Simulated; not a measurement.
Species: neutral tennessine. Configuration: [Rn] 5f14 6d10 7s1 7p6 (a chosen configuration; the ground configuration is not known). Method: Dirac Kohn-Sham, PBE, spin-unpolarised, spherical densities, finite nucleus; Fermi nuclear charge, rms radius 6.13 fm (estimated from 0.836 A^(1/3) + 0.57 fm); computed with a radial shooting solver on a logarithmic mesh with Libxc functionals.

Spin-orbit splittings of the eigenvalues, e(l+1/2) - e(l-1/2), with zeta = 2 splitting/(2l+1) and mean radii in bohr:

2p: occ. 6; splitting (eV) 14030; zeta (eV) 9351; <r> j=l-1/2 0.02801; <r> j=l+1/2 0.04237
3p: occ. 6; splitting (eV) 3418; zeta (eV) 2279; <r> j=l-1/2 0.09029; <r> j=l+1/2 0.1159
3d: occ. 10; splitting (eV) 547.7; zeta (eV) 219.1; <r> j=l-1/2 0.09851; <r> j=l+1/2 0.1053
4p: occ. 6; splitting (eV) 988.5; zeta (eV) 659.0; <r> j=l-1/2 0.2060; <r> j=l+1/2 0.2522
4d: occ. 10; splitting (eV) 151.0; zeta (eV) 60.42; <r> j=l-1/2 0.2430; <r> j=l+1/2 0.2548
4f: occ. 14; splitting (eV) 45.08; zeta (eV) 12.88; <r> j=l-1/2 0.2337; <r> j=l+1/2 0.2392
5p: occ. 6; splitting (eV) 292.3; zeta (eV) 194.8; <r> j=l-1/2 0.4191; <r> j=l+1/2 0.5071
5d: occ. 10; splitting (eV) 39.91; zeta (eV) 15.96; <r> j=l-1/2 0.5307; <r> j=l+1/2 0.5555
5f: occ. 14; splitting (eV) 9.147; zeta (eV) 2.613; <r> j=l-1/2 0.6199; <r> j=l+1/2 0.6343
6p: occ. 6; splitting (eV) 68.39; zeta (eV) 45.59; <r> j=l-1/2 0.8672; <r> j=l+1/2 1.080
6d: occ. 10; splitting (eV) 6.314; zeta (eV) 2.526; <r> j=l-1/2 1.302; <r> j=l+1/2 1.387
7p: occ. 6; splitting (eV) 8.188; zeta (eV) 5.459; <r> j=l-1/2 2.172; <r> j=l+1/2 3.048

The run behind this took 0.28 s (wall time) on one thread of Arm Neoverse N1. The host was shared with other jobs, which can slow a run.
